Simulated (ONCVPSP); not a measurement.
# Pseudopotential generation for La: ONCV, PBEsol, scalar-relativistic.

Input for ONCVPSP 4.0.1:

```
# ATOM AND REFERENCE CONFIGURATION
# atsym  z   nc   nv     iexc    psfile
  La 57.00    9    4  -116133      upf
#
#   n    l    f
    1    0    2.00
    2    0    2.00
    2    1    6.00
    3    0    2.00
    3    1    6.00
    3    2   10.00
    4    0    2.00
    4    1    6.00
    4    2   10.00
    5    0    2.00
    5    1    6.00
    5    2    1.00
    6    0    1.00
#
# PSEUDOPOTENTIAL AND OPTIMIZATION
# lmax
    3
#
#   l,   rc,      ep,       ncon, nbas, qcut
    0    2.85    0.00    4    7    3.40
    1    2.10    0.00    4    7    4.60
    2    3.30    0.00    4    8    3.90
    3    2.75    0.22    4    7    3.50
#
# LOCAL POTENTIAL
# lloc, lpopt,  rc(5),   dvloc0
    4    5    1.80    0.00
#
# VANDERBILT-KLEINMAN-BYLANDER PROJECTORs
# l, nproj, debl
    0    2    0.80
    1    3    2.70
    2    2    3.90
    3    3    1.50
#
# MODEL CORE CHARGE
# icmod, fcfact, rcfact
    0    0.00    0.00
#
# LOG DERIVATIVE ANALYSIS
# epsh1, epsh2, depsh
   -3.00    5.00    0.02
#
# OUTPUT GRID
# rlmax, drl
    6.00    0.01
#
# TEST CONFIGURATIONS
# ncnf
    4
# nvcnf
#   n    l    f
    4
    5    0    2.00
    5    1    6.00
    5    2    1.00
    6    0    2.00
#
    4
    5    0    2.00
    5    1    6.00
    5    2    1.00
    6    0    0.00
#
    4
    5    0    2.00
    5    1    6.00
    5    2    0.00
    6    0    0.00
#
    5
    5    0    2.00
    5    1    6.00
    5    2    1.00
    6    0    0.00
    4    3    1.00
#
```

Command:

```bash
oncvpsp.x < La.dat > La.out
```

Resulting log (shortened: citation, most of the input echo, consistency checks and plot data are left out):

```
ONCVPSP  (Optimized Norm-Conservinng Vanderbilt PSeudopotential)
scalar-relativistic version 4.0.1

#   n    l    f        energy (Ha)
    1    0    2.00    -1.4236882E+03
    2    0    2.00    -2.2683010E+02
    2    1    6.00    -2.0334729E+02
    3    0    2.00    -4.8678530E+01
    3    1    6.00    -4.1181035E+01
    3    2   10.00    -3.0403226E+01
    4    0    2.00    -9.9956633E+00
    4    1    6.00    -7.5570483E+00
    4    2   10.00    -4.0291858E+00
    5    0    2.00    -1.6458521E+00
    5    1    6.00    -1.0369715E+00
    5    2    1.00    -3.1344216E-01
    6    0    1.00    -3.0768502E-01

Reference configufation results
  iterations    24
  all-electron total energy (Ha)   -8.48978392D+03

Begin loop to  construct optimized pseudo wave functions
and semi-local pseudopoentials for all angular momenta

Calculating optimized projector #   1

 for l=   0

    Fraction of norm inside rc  0.982799
    Optimizing pswf for qcut=   3.40 a_B^-1,  ecut=   5.78 Ha
    Residual kinetic energy error=  5.43D-05 Ha

    Energy error per electron        Cutoff
         Ha          eV             Ha
         0.01000     0.27211        2.04
         0.00100     0.02721        2.77
         0.00010     0.00272        5.23
         0.00001     0.00027       13.94

Calculating optimized projector #   2

 for l=   0

    Fraction of norm inside rc  0.161193
    Optimizing pswf for qcut=   3.40 a_B^-1,  ecut=   5.78 Ha
    Residual kinetic energy error=  2.86D-04 Ha

    Energy error per electron        Cutoff
         Ha          eV             Ha
         0.01000     0.27211        1.82
         0.00100     0.02721        4.10
         0.00010     0.00272        9.78
         0.00001     0.00027       19.80

   Wellstate for l =  1  n =  7
     eigenvalue =   1.6630
     asymptotic potential =   2.1630
     half-point radius =  3.6975

   Wellstate for l =  1  n =  8
     eigenvalue =   4.3630
     asymptotic potential =   4.8630
     half-point radius =  3.4411

Calculating optimized projector #   1

 for l=   1

    Fraction of norm inside rc  0.725060
    Optimizing pswf for qcut=   4.59 a_B^-1,  ecut=  10.55 Ha
    Residual kinetic energy error=  6.83D-04 Ha

    Energy error per electron        Cutoff
         Ha          eV             Ha
         0.01000     0.27211        4.26
         0.00100     0.02721        9.91
         0.00010     0.00272       28.68
         0.00001     0.00027       35.12

Calculating optimized projector #   2

 for l=   1

    Fraction of norm inside rc  0.106191
    Optimizing pswf for qcut=   4.59 a_B^-1,  ecut=  10.55 Ha
    Residual kinetic energy error=  2.38D-03 Ha

    Energy error per electron        Cutoff
         Ha          eV             Ha
         0.01000     0.27211        7.98
         0.00100     0.02721       12.45
         0.00010     0.00272       36.94
         0.00001     0.00027       44.51

Calculating optimized projector #   3

 for l=   1

    Fraction of norm inside rc  0.117319
    Optimizing pswf for qcut=   4.59 a_B^-1,  ecut=  10.55 Ha
    Residual kinetic energy error=  2.91D-02 Ha

    Energy error per electron        Cutoff
         Ha          eV             Ha
         0.01000     0.27211       11.93
         0.00100     0.02721       21.97
         0.00010     0.00272       41.05
         0.00001     0.00027       48.04

   Wellstate for l =  2  n =  9
     eigenvalue =   3.5866
     asymptotic potential =   4.0866
     half-point radius =  5.2147

Calculating optimized projector #   1

 for l=   2

    Fraction of norm inside rc  0.736154
    Optimizing pswf for qcut=   3.90 a_B^-1,  ecut=   7.61 Ha
    Residual kinetic energy error=  7.47D-06 Ha

    Energy error per electron        Cutoff
         Ha          eV             Ha
         0.01000     0.27211        4.02
         0.00100     0.02721        5.36
         0.00010     0.00272        6.57
         0.00001     0.00027        7.67

Calculating optimized projector #   2

 for l=   2

    Fraction of norm inside rc  0.179110
    Optimizing pswf for qcut=   3.90 a_B^-1,  ecut=   7.61 Ha
    Residual kinetic energy error=  8.11D-04 Ha

    Energy error per electron        Cutoff
         Ha          eV             Ha
         0.01000     0.27211        6.79
         0.00100     0.02721        7.65
         0.00010     0.00272       22.16
         0.00001     0.00027       28.25

WARNING wellstate: localized bound state found for n= 4 l= 3
WARNING this state with energy -0.37587484
WARNING will be used for the first projector

   Wellstate for l =  3  n =  6
     eigenvalue =   1.1241
     asymptotic potential =   1.6241
     half-point radius =  4.6347

   Wellstate for l =  3  n =  7
     eigenvalue =   2.6241
     asymptotic potential =   3.1241
     half-point radius =  4.3045

Calculating optimized projector #   1

 for l=   3

    Fraction of norm inside rc  0.969139
    Optimizing pswf for qcut=   3.49 a_B^-1,  ecut=   6.11 Ha
    Residual kinetic energy error=  5.47D-01 Ha

    Energy error per electron        Cutoff
         Ha          eV             Ha
         0.01000     0.27211       25.56
         0.00100     0.02721       31.40
         0.00010     0.00272       46.21
         0.00001     0.00027       73.36

Calculating optimized projector #   2

 for l=   3

    Fraction of norm inside rc  0.341355
    Optimizing pswf for qcut=   3.49 a_B^-1,  ecut=   6.11 Ha
    Residual kinetic energy error=  1.13D+00 Ha

    Energy error per electron        Cutoff
         Ha          eV             Ha
         0.01000     0.27211       31.41
         0.00100     0.02721       36.41
         0.00010     0.00272       45.73
         0.00001     0.00027       61.50

Calculating optimized projector #   3

 for l=   3

    Fraction of norm inside rc  0.222677
    Optimizing pswf for qcut=   3.49 a_B^-1,  ecut=   6.11 Ha
    Residual kinetic energy error=  2.01D+00 Ha

    Energy error per electron        Cutoff
         Ha          eV             Ha
         0.01000     0.27211       17.99
         0.00100     0.02721       37.27
         0.00010     0.00272       48.34
         0.00001     0.00027       69.37

Construct Vanderbilt / Kleinmman-Bylander projectors

B matrix Hermiticity error, ll=   0
   1   2    9.9668E-05

  Orthonormal projector coefficients  4.5334E+00  8.3501E-01

B matrix Hermiticity error, ll=   1
   1   2   -2.4672E-04
   1   3    3.8215E-04
   2   3    1.7743E-04

  Orthonormal projector coefficients  7.6976E+00  2.8535E+00  7.6095E-01

B matrix Hermiticity error, ll=   2
   1   2   -1.4030E-04

  Orthonormal projector coefficients  3.8198E+00  7.5203E-01

B matrix Hermiticity error, ll=   3
   1   2   -1.6431E-04
   1   3    2.7775E-04
   2   3    1.1273E-04

  Orthonormal projector coefficients -1.1292E+01 -4.5044E+00 -2.4205E+00

Pseudoatom total energy  -31.594259

Diagnostic tests using Vanderbilt-Kleinman-Bylander pseudopotentials
  1 or more projectors used as specified by nproj input data

   l    rcore       rmatch      e in        delta e   norm test  slope test

   0   2.8576579   2.9444226  -1.6458521   0.0000005   1.0000986   1.0000891
   0   2.8576579   2.9444226  -0.3076850   0.0000004   1.0000185   1.0000151

   1   2.1062660   2.1702168  -1.0369715  -0.0000032   1.0000845   1.0000961
   1   2.1062660   2.1702168   1.6630285   0.0000397   1.0002613   1.0002613
   1   2.1062660   2.1702168   4.3630285   0.0000732   1.0003760   1.0003760

   2   3.3186370   3.4193980  -0.3134422  -0.0000002   1.0000304   1.0000339
   2   3.3186370   3.4193980   3.5865578   0.0000619   1.0001190   1.0001190

   3   2.7569085   2.8406142  -0.3758748  -0.0000005   1.0002670   1.0002707
   3   2.7569085   2.8406142   1.1241252   0.0000051   1.0000982   1.0000982
   3   2.7569085   2.8406142   2.6241252   0.0000303   1.0000817   1.0000817

 Testing for bound ghosts
   n   l    E NL Schr. Eq   E Basis Diag.   E Cutoff

   1   0       -1.645852       -1.645851     23.46
   2   0       -0.307685       -0.304494     23.46

   2   1       -1.036975       -1.036932     68.26

   3   2       -0.313442       -0.313370     31.31

   4   3       -0.375875       -0.375781     51.32

 Testing for highly-localized positive-energy ghosts
       l    <radius>/rc     E Basis Diag.   E Cutoff

Test configuration 0

   n   l     f        eae           eps        diff
   1   0  2.0000-1423.68818955
   2   0  2.0000 -226.83009666
   2   1  6.0000 -203.34729219
   3   0  2.0000  -48.67852976
   3   1  6.0000  -41.18103484
   3   2 10.0000  -30.40322640
   4   0  2.0000   -9.99566334
   4   1  6.0000   -7.55704826
   4   2 10.0000   -4.02918585
   5   0  2.0000   -1.64585206   -1.64585160    4.58D-07
   5   1  6.0000   -1.03697154   -1.03697473   -3.19D-06
   5   2  1.0000   -0.31344216   -0.31344239   -2.30D-07
   6   0  1.0000   -0.30768502   -0.30768458    4.40D-07

    Total energies and differences
      AE_ref= -8.48978392D+03  AE_tst= -8.48978392D+03  dif=  0.00D+00
      PS_ref= -3.15942595D+01  PS_tst= -3.15942595D+01  dif=  4.97D-14
      PSP excitation error= -4.97D-14

Test configuration 1

   n   l     f        eae           eps        diff
   1   0  2.0000-1423.47120850
   2   0  2.0000 -226.61389633
   2   1  6.0000 -203.13106047
   3   0  2.0000  -48.46231154
   3   1  6.0000  -40.96481728
   3   2 10.0000  -30.18704293
   4   0  2.0000   -9.77972624
   4   1  6.0000   -7.34117624
   4   2 10.0000   -3.81348155
   5   0  2.0000   -1.43131611   -1.43028454    1.03D-03
   5   1  6.0000   -0.82316012   -0.82302295    1.37D-04
   5   2  1.0000   -0.11402178   -0.11415451   -1.33D-04
   6   0  2.0000   -0.13616429   -0.13611062    5.37D-05

    Total energies and differences
      AE_ref= -8.48978392D+03  AE_tst= -8.49000440D+03  dif= -2.20D-01
      PS_ref= -3.15942595D+01  PS_tst= -3.18147374D+01  dif= -2.20D-01
      PSP excitation error= -2.77D-06

Test configuration 2

   n   l     f        eae           eps        diff
   1   0  2.0000-1423.94212535
   2   0  2.0000 -227.08295197
   2   1  6.0000 -203.60018336
   3   0  2.0000  -48.93130754
   3   1  6.0000  -41.43381071
   3   2 10.0000  -30.65597537
   4   0  2.0000  -10.24775846
   4   1  6.0000   -7.80901341
   4   2 10.0000   -4.28084273
   5   0  2.0000   -1.89461073   -1.89650130   -1.89D-03
   5   1  6.0000   -1.28345931   -1.28387159   -4.12D-04
   5   2  1.0000   -0.53877599   -0.53862851    1.47D-04

    Total energies and differences
      AE_ref= -8.48978392D+03  AE_tst= -8.48938526D+03  dif=  3.99D-01
      PS_ref= -3.15942595D+01  PS_tst= -3.11954313D+01  dif=  3.99D-01
      PSP excitation error= -1.71D-04

Test configuration 3

   n   l     f        eae           eps        diff
   1   0  2.0000-1424.33436387
   2   0  2.0000 -227.47919447
   2   1  6.0000 -203.99620033
   3   0  2.0000  -49.32533075
   3   1  6.0000  -41.82783096
   3   2 10.0000  -31.05055195
   4   0  2.0000  -10.63779778
   4   1  6.0000   -8.19867327
   4   2 10.0000   -4.66989787
   5   0  2.0000   -2.26795020   -2.26813174   -1.82D-04
   5   1  6.0000   -1.64508459   -1.64432542    7.59D-04

    Total energies and differences
      AE_ref= -8.48978392D+03  AE_tst= -8.48869041D+03  dif=  1.09D+00
      PS_ref= -3.15942595D+01  PS_tst= -3.05010192D+01  dif=  1.09D+00
      PSP excitation error=  2.62D-04

Test configuration 4

   n   l     f        eae           eps        diff
   1   0  2.0000-1423.39760125
   2   0  2.0000 -226.51497510
   2   1  6.0000 -203.03597399
   3   0  2.0000  -48.32700835
   3   1  6.0000  -40.83034223
   3   2 10.0000  -30.05587408
   4   0  2.0000   -9.66463335
   4   1  6.0000   -7.23290692
   4   2 10.0000   -3.71852392
   5   0  2.0000   -1.46071584   -1.48308142   -2.24D-02
   5   1  6.0000   -0.88022096   -0.89091313   -1.07D-02
   5   2  1.0000   -0.22371946   -0.21816608    5.55D-03
   4   3  1.0000   -0.13364650   -0.22558192   -9.19D-02

    Total energies and differences
      AE_ref= -8.48978392D+03  AE_tst= -8.48975122D+03  dif=  3.27D-02
      PS_ref= -3.15942595D+01  PS_tst= -3.16158827D+01  dif= -2.16D-02
      PSP excitation error=  5.43D-02
```

The run took about 7.6 s on one core of a shared server CPU.
